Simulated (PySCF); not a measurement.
PySCF job for hydrogen selenide cation (H2Se), SMILES [SeH2] (connectivity only; charge and spin as stated), charge +1, multiplicity 2, PBE/def2-TZVPD. Geometry: B3LYP-D3(BJ)/def2-TZVPD. The spin state was assumed, not searched.

```python
import numpy as np
from pyscf import gto, scf, dft, lo
from pyscf.data import radii
from pyscf.prop.polarizability import uks as pol

mol = gto.M(
    atom='''
    Se    0.00000000    0.00000000   -0.05767257
    H     0.00000000   -1.06701473    0.98043373
    H     0.00000000    1.06701472    0.98043373
    ''',
    basis='def2-TZVPD',
    charge=1,
    spin=1,
    max_memory=1600,
    verbose=4,
)
mf = dft.UKS(mol, xc='pbe').density_fit(auxbasis='def2-universal-jkfit')
mf.grids.level = 3
mf.conv_tol = 1e-10
mf.max_cycle = 100
mf.kernel()
fine, coarse = mf.grids, dft.Grids(mol).set(level=1).build(with_non0tab=True)
for _ in range(3):  # follow internal instabilities
    mf.grids = coarse
    mo, _, stable, _ = mf.stability(return_status=True, nroots=4)
    mf.grids = fine
    if stable:
        break
    mf.kernel(mf.make_rdm1(mo, mf.mo_occ))
mf.analyze()

# [left out here: the lines that compute and print the populations, bond orders and multipoles]
```

Log of the run:

```
PySCF version 2.14.0

[INPUT] verbose = 4
[INPUT] num. atoms = 3
[INPUT] num. electrons = 35
[INPUT] charge = 1
[INPUT] spin (= nelec alpha-beta = 2S) = 1
[INPUT] symmetry False subgroup None
[INPUT] Mole.unit = angstrom
[INPUT] Symbol           X                Y                Z      unit          X                Y                Z       unit  Magmom
[INPUT]  1 Se     0.000000000000   0.000000000000  -0.057672570000 AA    0.000000000000   0.000000000000  -0.108985362200 Bohr   0.0
[INPUT]  2 H      0.000000000000  -1.067014730000   0.980433730000 AA    0.000000000000  -2.016365610577   1.852751232986 Bohr   0.0
[INPUT]  3 H      0.000000000000   1.067014720000   0.980433730000 AA    0.000000000000   2.016365591679   1.852751232986 Bohr   0.0

nuclear repulsion = 24.419661638468
number of shells = 29
number of NR pGTOs = 134
number of NR cGTOs = 75
basis = def2-TZVPD
ecp = {}


[settings echo left out]
init E= -2401.44159869188
  alpha nocc = 18  HOMO = -0.257772164547005  LUMO = -0.0523203236441372
  beta  nocc = 17  HOMO = -0.350289241197864  LUMO = -0.257772164547005

WARN: HOMO -0.257772164547005 >= LUMO -0.257772164547005

cycle= 1 E= -2401.99376559292  delta_E= -0.552  |g|= 0.361  |ddm|= 0.961
  alpha nocc = 18  HOMO = -0.621821027013432  LUMO = -0.335229930682787
  beta  nocc = 17  HOMO = -0.663137829818065  LUMO = -0.560158406682807
  HOMO = -0.621821027013  LUMO = -0.560158406683  gap/eV = 1.67793
cycle= 2 E= -2401.99653183758  delta_E= -0.00277  |g|= 0.392  |ddm|= 0.472
  alpha nocc = 18  HOMO = -0.57364505491799  LUMO = -0.307386526883629
  beta  nocc = 17  HOMO = -0.621870330898178  LUMO = -0.508752842516834
  HOMO = -0.573645054918  LUMO = -0.508752842517  gap/eV = 1.76581
cycle= 3 E= -2402.02464610132  delta_E= -0.0281  |g|= 0.0211  |ddm|= 0.246
  alpha nocc = 18  HOMO = -0.569919300456876  LUMO = -0.302150535325842
  beta  nocc = 17  HOMO = -0.61749814129076  LUMO = -0.501966070337926
[...]
MO #22  energy= -0.151652859785936 | -0.13732249116141  occ= 0 | 0
MO #23  energy= -0.14483685611685  | -0.128241366569754 occ= 0 | 0
MO #24  energy= -0.143709939745944 | -0.123461824972936 occ= 0 | 0
MO #25  energy= -0.131782314160194 | -0.122313233490184 occ= 0 | 0
MO #26  energy= -0.120245306302552 | -0.116090321224624 occ= 0 | 0
MO #27  energy= -0.118709290978316 | -0.101388443290881 occ= 0 | 0
MO #28  energy= -0.0343995085509867 | -0.0254533314943002 occ= 0 | 0
MO #29  energy= -0.0120189924814547 | -0.00902046874357065 occ= 0 | 0
MO #30  energy= 0.0150643531252594 | 0.0177740806371336 occ= 0 | 0
MO #31  energy= 0.0354477166241951 | 0.0392430490139732 occ= 0 | 0
MO #32  energy= 0.0419630644520899 | 0.0460091132707193 occ= 0 | 0
MO #33  energy= 0.0431016998156062 | 0.0474380087456413 occ= 0 | 0
MO #34  energy= 0.0452412835543003 | 0.0541739215139796 occ= 0 | 0
MO #35  energy= 0.048438882178755  | 0.057548512350426  occ= 0 | 0
MO #36  energy= 0.0896092426423403 | 0.106983948276668  occ= 0 | 0
MO #37  energy= 0.0968107900618931 | 0.116652413423151  occ= 0 | 0
MO #38  energy= 0.102679841744345  | 0.127805538020645  occ= 0 | 0
MO #39  energy= 0.105346425650239  | 0.131830021977177  occ= 0 | 0
MO #40  energy= 0.12330793383133   | 0.149699792406031  occ= 0 | 0
MO #41  energy= 0.151433228275518  | 0.16251161552694   occ= 0 | 0
MO #42  energy= 0.167225497223318  | 0.17706572468591   occ= 0 | 0
MO #43  energy= 0.268409225380439  | 0.281416320083314  occ= 0 | 0
MO #44  energy= 0.303371386411704  | 0.307429978554453  occ= 0 | 0
MO #45  energy= 0.348710344032159  | 0.357262038317617  occ= 0 | 0
MO #46  energy= 0.616534988477255  | 0.634973279001572  occ= 0 | 0
MO #47  energy= 0.839606564009593  | 0.865378313889865  occ= 0 | 0
MO #48  energy= 0.853723308378337  | 0.867564895642973  occ= 0 | 0
MO #49  energy= 0.860926061855224  | 0.883684827905173  occ= 0 | 0
MO #50  energy= 0.869527489303083  | 0.908096400373696  occ= 0 | 0
MO #51  energy= 0.895252686613389  | 0.940386774709781  occ= 0 | 0
MO #52  energy= 0.914871674819452  | 0.958340303563083  occ= 0 | 0
MO #53  energy= 0.923665877552265  | 0.959374296068537  occ= 0 | 0
MO #54  energy= 0.930312789770614  | 0.961153676443976  occ= 0 | 0
MO #55  energy= 0.94741697118249   | 0.967607047923258  occ= 0 | 0
MO #56  energy= 0.976517562739514  | 1.00300521950233   occ= 0 | 0
MO #57  energy= 1.05132137955685   | 1.0918271895559    occ= 0 | 0
MO #58  energy= 1.09560328437088   | 1.12596580724881   occ= 0 | 0
MO #59  energy= 1.10068536449134   | 1.14736234588865   occ= 0 | 0
MO #60  energy= 1.25605826042021   | 1.26573862905347   occ= 0 | 0
MO #61  energy= 1.30287859117073   | 1.31501179745515   occ= 0 | 0
MO #62  energy= 1.45176839611058   | 1.45114302619704   occ= 0 | 0
MO #63  energy= 1.54080591801015   | 1.55771919905031   occ= 0 | 0
MO #64  energy= 1.58014195745902   | 1.59657727199018   occ= 0 | 0
MO #65  energy= 1.69237414164518   | 1.69278640794181   occ= 0 | 0
MO #66  energy= 2.06818239779099   | 2.07152240539715   occ= 0 | 0
MO #67  energy= 2.25012464271629   | 2.2511332818662    occ= 0 | 0
MO #68  energy= 2.46238390136418   | 2.46573713328521   occ= 0 | 0
MO #69  energy= 2.52697284622274   | 2.53251389774367   occ= 0 | 0
MO #70  energy= 3.11473273223104   | 3.14514481152053   occ= 0 | 0
MO #71  energy= 3.11979993517456   | 3.14716370262635   occ= 0 | 0
MO #72  energy= 3.14114299545473   | 3.14954082406459   occ= 0 | 0
MO #73  energy= 3.16599612012829   | 3.20796061146507   occ= 0 | 0
MO #74  energy= 3.51411360882086   | 3.52597558746931   occ= 0 | 0
MO #75  energy= 6.34313870933839   | 6.35552874775381   occ= 0 | 0

To work with the spin densities directly, `use mulliken_meta_spin()` only printing them here.

 ** Mulliken spin pop alpha/beta on meta-lowdin orthogonal AOs **
 ** Mulliken Spin Density (per AO)  **
spin_pop of  0 Se 1s       -0.00000
spin_pop of  0 Se 2s       -0.00000
spin_pop of  0 Se 3s       -0.00000
spin_pop of  0 Se 4s        0.01234
spin_pop of  0 Se 5s       -0.00044
spin_pop of  0 Se 6s        0.00009
spin_pop of  0 Se 7s       -0.00000
spin_pop of  0 Se 2px       0.00000
spin_pop of  0 Se 2py       0.00000
spin_pop of  0 Se 2pz       0.00000
spin_pop of  0 Se 3px       0.00007
spin_pop of  0 Se 3py      -0.00000
spin_pop of  0 Se 3pz      -0.00000
spin_pop of  0 Se 4px       0.98774
spin_pop of  0 Se 4py       0.02577
spin_pop of  0 Se 4pz       0.00938
spin_pop of  0 Se 5px       0.00825
spin_pop of  0 Se 5py       0.00025
spin_pop of  0 Se 5pz       0.00055
spin_pop of  0 Se 6px       0.00003
spin_pop of  0 Se 6py      -0.00006
spin_pop of  0 Se 6pz       0.00001
spin_pop of  0 Se 7px       0.00000
spin_pop of  0 Se 7py       0.00002
spin_pop of  0 Se 7pz       0.00002
spin_pop of  0 Se 3dxy     -0.00006
spin_pop of  0 Se 3dyz     -0.00001
spin_pop of  0 Se 3dz^2    -0.00003
spin_pop of  0 Se 3dxz     -0.00006
spin_pop of  0 Se 3dx2-y2   -0.00007
spin_pop of  0 Se 4dxy      0.00005
spin_pop of  0 Se 4dyz      0.00064
spin_pop of  0 Se 4dz^2     0.00111
spin_pop of  0 Se 4dxz      0.00248
spin_pop of  0 Se 4dx2-y2   -0.00012
spin_pop of  0 Se 5dxy      0.00001
spin_pop of  0 Se 5dyz     -0.00007
spin_pop of  0 Se 5dz^2     0.00002
spin_pop of  0 Se 5dxz      0.00022
spin_pop of  0 Se 5dx2-y2    0.00000
spin_pop of  0 Se 6dxy     -0.00000
spin_pop of  0 Se 6dyz      0.00000
spin_pop of  0 Se 6dz^2    -0.00000
spin_pop of  0 Se 6dxz      0.00001
spin_pop of  0 Se 6dx2-y2   -0.00001
spin_pop of  0 Se 7dxy      0.00000
spin_pop of  0 Se 7dyz     -0.00000
spin_pop of  0 Se 7dz^2    -0.00000
spin_pop of  0 Se 7dxz      0.00000
spin_pop of  0 Se 7dx2-y2   -0.00000
spin_pop of  0 Se 4f-3     -0.00023
spin_pop of  0 Se 4f-2      0.00000
spin_pop of  0 Se 4f-1     -0.00006
spin_pop of  0 Se 4f+0      0.00005
spin_pop of  0 Se 4f+1      0.00001
spin_pop of  0 Se 4f+2     -0.00046
spin_pop of  0 Se 4f+3      0.00000
spin_pop of  1 H 1s       -0.02426
spin_pop of  1 H 2s       -0.00020
spin_pop of  1 H 3s        0.00010
spin_pop of  1 H 2px       0.00005
spin_pop of  1 H 2py       0.00006
spin_pop of  1 H 2pz      -0.00005
spin_pop of  1 H 3px       0.00057
spin_pop of  1 H 3py       0.00000
spin_pop of  1 H 3pz       0.00001
spin_pop of  2 H 1s       -0.02426
spin_pop of  2 H 2s       -0.00020
spin_pop of  2 H 3s        0.00010
spin_pop of  2 H 2px       0.00005
spin_pop of  2 H 2py       0.00006
spin_pop of  2 H 2pz      -0.00005
spin_pop of  2 H 3px       0.00057
spin_pop of  2 H 3py       0.00000
spin_pop of  2 H 3pz       0.00001
 ** Mulliken Spin Density (per atom)  **
spin density of  0 Se =      1.04742
spin density of  1 H =     -0.02371
spin density of  2 H =     -0.02371
 ** Mulliken pop alpha/beta on meta-lowdin orthogonal AOs **
 ** Mulliken pop       alpha | beta **
pop of  0 Se 1s        0.99998 | 0.99998
pop of  0 Se 2s        0.99979 | 0.99979
pop of  0 Se 3s        0.99930 | 0.99930
pop of  0 Se 4s        0.90488 | 0.89253
pop of  0 Se 5s        0.00126 | 0.00170
pop of  0 Se 6s        0.00079 | 0.00070
pop of  0 Se 7s        0.00026 | 0.00026
pop of  0 Se 2px       0.99999 | 0.99999
pop of  0 Se 2py       0.99999 | 0.99999
pop of  0 Se 2pz       0.99999 | 0.99999
pop of  0 Se 3px       0.99990 | 0.99984
pop of  0 Se 3py       0.99988 | 0.99988
pop of  0 Se 3pz       0.99989 | 0.99989
pop of  0 Se 4px       0.98782 | 0.00007
pop of  0 Se 4py       0.55835 | 0.53258
pop of  0 Se 4pz       0.68914 | 0.67976
pop of  0 Se 5px       0.00828 | 0.00003
pop of  0 Se 5py       0.01311 | 0.01287
pop of  0 Se 5pz       0.00932 | 0.00877
pop of  0 Se 6px       0.00008 | 0.00005
pop of  0 Se 6py       0.00019 | 0.00024
pop of  0 Se 6pz       0.00007 | 0.00006
pop of  0 Se 7px       0.00002 | 0.00002
pop of  0 Se 7py       0.00010 | 0.00007
pop of  0 Se 7pz       0.00007 | 0.00005
pop of  0 Se 3dxy      0.99988 | 0.99994
pop of  0 Se 3dyz      0.99986 | 0.99987
pop of  0 Se 3dz^2     0.99990 | 0.99992
pop of  0 Se 3dxz      0.99989 | 0.99994
pop of  0 Se 3dx2-y2    0.99986 | 0.99993
pop of  0 Se 4dxy      0.00009 | 0.00004
pop of  0 Se 4dyz      0.00616 | 0.00552
pop of  0 Se 4dz^2     0.00378 | 0.00267
pop of  0 Se 4dxz      0.00252 | 0.00004
pop of  0 Se 4dx2-y2    0.00157 | 0.00169
pop of  0 Se 5dxy      0.00002 | 0.00001
pop of  0 Se 5dyz      0.00027 | 0.00034
pop of  0 Se 5dz^2     0.00013 | 0.00012
pop of  0 Se 5dxz      0.00023 | 0.00001
pop of  0 Se 5dx2-y2    0.00004 | 0.00004
pop of  0 Se 6dxy      0.00000 | 0.00000
pop of  0 Se 6dyz      0.00005 | 0.00005
pop of  0 Se 6dz^2     0.00001 | 0.00001
pop of  0 Se 6dxz      0.00001 | 0.00000
pop of  0 Se 6dx2-y2    0.00003 | 0.00004
pop of  0 Se 7dxy      0.00000 | 0.00000
pop of  0 Se 7dyz      0.00001 | 0.00001
pop of  0 Se 7dz^2     0.00000 | 0.00000
pop of  0 Se 7dxz      0.00000 | 0.00000
pop of  0 Se 7dx2-y2    0.00000 | 0.00000
pop of  0 Se 4f-3      0.00000 | 0.00023
pop of  0 Se 4f-2      0.00000 | 0.00000
pop of  0 Se 4f-1      0.00006 | 0.00012
pop of  0 Se 4f+0      0.00007 | 0.00002
pop of  0 Se 4f+1      0.00001 | 0.00000
pop of  0 Se 4f+2      0.00042 | 0.00088
pop of  0 Se 4f+3      0.00000 | 0.00000
pop of  1 H 1s        0.39446 | 0.41872
pop of  1 H 2s        0.00669 | 0.00689
pop of  1 H 3s        0.00073 | 0.00062
pop of  1 H 2px       0.00005 | 0.00000
pop of  1 H 2py       0.00185 | 0.00179
pop of  1 H 2pz       0.00093 | 0.00098
pop of  1 H 3px       0.00058 | 0.00000
pop of  1 H 3py       0.00043 | 0.00043
pop of  1 H 3pz       0.00063 | 0.00062
pop of  2 H 1s        0.39446 | 0.41872
pop of  2 H 2s        0.00669 | 0.00689
pop of  2 H 3s        0.00073 | 0.00062
pop of  2 H 2px       0.00005 | 0.00000
pop of  2 H 2py       0.00185 | 0.00179
pop of  2 H 2pz       0.00093 | 0.00098
pop of  2 H 3px       0.00058 | 0.00000
pop of  2 H 3py       0.00043 | 0.00043
pop of  2 H 3pz       0.00063 | 0.00062
In total            18.00000 | 17.00000
 [note: PySCF takes these on meta-Lowdin orbitals]
 ** Mulliken atomic charges   ( Nelec_alpha | Nelec_beta ) **
charge of  0Se =      0.67279  (    17.18732     16.13989 )
charge of  1H =      0.16361  (     0.40634      0.43005 )
charge of  2H =      0.16361  (     0.40634      0.43005 )

WARN: System has nonzero charge 1; the dipole moment is origin-dependent.
Location of origin: [0. 0. 0.]

Dipole moment(X, Y, Z, Debye): -0.00000, -0.00000,  1.33915
Mulliken charges [0.3868 0.3066 0.3066] spin [ 1.0811 -0.0405 -0.0405]
lowdin charges [ 1.1434 -0.0717 -0.0717] spin [0.9421 0.0289 0.0289]
meta_lowdin charges [0.6728 0.1636 0.1636] spin [ 1.0474 -0.0237 -0.0237]
bond order Se1-H2: Mayer 0.843, Wiberg (Lowdin) 1.318
bond order Se1-H3: Mayer 0.843, Wiberg (Lowdin) 1.318
bond order H2-H3: Mayer 0.009, Wiberg (Lowdin) 0.148
dipole / D [-0.     -0.      1.3391] traceless quadrupole (Buckingham) / D A [[-1.9267  0.     -0.    ]
 [ 0.      1.7695 -0.    ]
 [-0.     -0.      0.1573]]
ESP charges [0.6618 0.1691 0.1691]
Isotropic polarizability 20.38044229
Polarizability anisotropy 4.94769877126
```

The calculation finished and met its thresholds.

Cost: around 40 core-seconds (rough).
